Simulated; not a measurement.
Relaxation of [closo-1-(CN)B5H4]2- (CH₄B₅N²⁻) with RKS PBE0-D4/def2-SVPD.

```sh
$ dft run in.yaml --threads 4 --pin off --events-out ev --progress --plain --max-ram 4787MiB
```

```yaml
crystal:
  periodic: [false, false, false]
  atoms:
    - {symbol: B, position_ang: [-0.105120, 0.458060, 1.026400]}
    - {symbol: B, position_ang: [0.426120, -1.039720, 0.102090]}
    - {symbol: B, position_ang: [0.538170, 0.497500, -0.495330]}
    - {symbol: B, position_ang: [-0.987910, -0.913110, 0.911700]}
    - {symbol: B, position_ang: [-1.017610, -0.062290, -0.482840]}
    - {symbol: C, position_ang: [1.433400, 1.324910, -1.324890]}
    - {symbol: N, position_ang: [2.155140, 1.992740, -1.995390]}
    - {symbol: H, position_ang: [0.050980, 1.260650, 1.983150]}
    - {symbol: H, position_ang: [1.213300, -2.011480, -0.038110]}
    - {symbol: H, position_ang: [-1.765870, -1.632490, 1.629990]}
    - {symbol: H, position_ang: [-1.940590, 0.125250, -1.316790]}
basis:
  gaussian: {orbitals: def2-SVPD}
total_charge: -2
hamiltonian: {xc: pbe0, dispersion: d4}
scf: {lower_state_search: "off"}
output: {orbitals: {seedname: orbitals}}
relax: {f_tol: 0.02, max_steps: 100}
```

It took 8.5 s on 4 threads of Arm Neoverse V2 on a shared host.

Positions (Å) and forces (eV/Å) at steps 1, 2, 4 of 4:

```xyz
11
step=1 energy=-5960.0386 eV
B    -0.105    0.458    1.026    0.251    0.663    0.485
B     0.426   -1.040    0.102    0.664   -0.491   -0.235
B     0.538    0.497   -0.495    0.019    0.017   -0.018
B    -0.988   -0.913    0.912   -2.007   -1.857    1.859
B    -1.018   -0.062   -0.483   -0.437    0.265   -0.682
C     1.433    1.325   -1.325    1.768    1.638   -1.643
N     2.155    1.993   -1.995   -0.855   -0.793    0.798
H     0.051    1.261    1.983   -0.071   -0.392   -0.480
H     1.213   -2.011   -0.038   -0.384    0.486    0.063
H    -1.766   -1.632    1.630    0.595    0.550   -0.548
H    -1.941    0.125   -1.317    0.458   -0.086    0.402
11
step=2 energy=-5960.2249 eV
B    -0.112    0.447    1.025    0.119    0.282    0.176
B     0.415   -1.039    0.108    0.284   -0.178   -0.112
B     0.550    0.509   -0.507   -0.068   -0.063    0.060
B    -1.020   -0.943    0.941   -0.721   -0.667    0.669
B    -1.017   -0.069   -0.472   -0.154    0.124   -0.290
C     1.464    1.353   -1.353    0.340    0.317   -0.318
N     2.178    2.013   -2.015   -0.038   -0.037    0.038
H     0.045    1.239    1.961   -0.024   -0.121   -0.144
H     1.191   -1.989   -0.033   -0.118    0.145    0.021
H    -1.773   -1.640    1.638    0.243    0.225   -0.225
H    -1.920    0.118   -1.294    0.136   -0.028    0.124
11
step=4 energy=-5960.2465 eV
B    -0.114    0.445    1.027    0.002    0.006    0.005
B     0.413   -1.041    0.110    0.005   -0.005   -0.002
B     0.553    0.511   -0.510   -0.008   -0.007    0.007
B    -1.036   -0.957    0.957    0.002    0.002   -0.001
B    -1.020   -0.071   -0.470   -0.004    0.002   -0.005
C     1.476    1.365   -1.364    0.007    0.006   -0.006
N     2.191    2.026   -2.024   -0.002   -0.002    0.002
H     0.044    1.233    1.953   -0.001   -0.002    0.001
H     1.184   -1.983   -0.032   -0.002   -0.001    0.001
H    -1.776   -1.642    1.641    0.003    0.003   -0.004
H    -1.915    0.115   -1.287   -0.001   -0.002    0.002
```

A multiply charged anion in the gas phase is held together partly by the finite basis. The highest occupied level of the charge -2 singlet lies above zero (up to 3.30 eV). The electron is either unbound and held by the finite basis, or the level is raised by self-interaction error.
